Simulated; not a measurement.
Isoelectronic series with 16 electrons, all held in the configuration [Ne] 3s2 3p4, which need not be the ground one along the series. Calculated with a radial shooting solver on a logarithmic mesh with Libxc functionals: scalar-relativistic Kohn-Sham, PBEsol, spin-polarised, spherical densities, point nucleus; open shells are filled with parallel spins first (spin-orbit coupling, left out, can overturn this in heavy ions). Total energies (hartree) and orbital eigenvalues (eV):

| ion | E (hartree) | 3p down | 3p up |
|---|---|---|---|
| Md85+ | -25672.8904 | -12828.20 | -12859.09 |
| Lr87+ | -26934.1462 | -13451.02 | -13482.70 |
| Db89+ | -28245.7741 | -14091.37 | -14123.86 |
| Bh91+ | -29611.1560 | -14749.53 | -14782.84 |
| Mt93+ | -31034.2157 | -15425.76 | -15459.91 |
| Rg95+ | -32519.5538 | -16120.35 | -16155.36 |
| Mc99+ | -35700.0160 | -17565.75 | -17602.53 |
| Ts101+ | -37409.7513 | -18317.14 | -18354.84 |

Cost: 8 timed runs behind this took 0.31 to 0.36 s of wall time each (median 0.33 s), on one thread (processor not recorded).
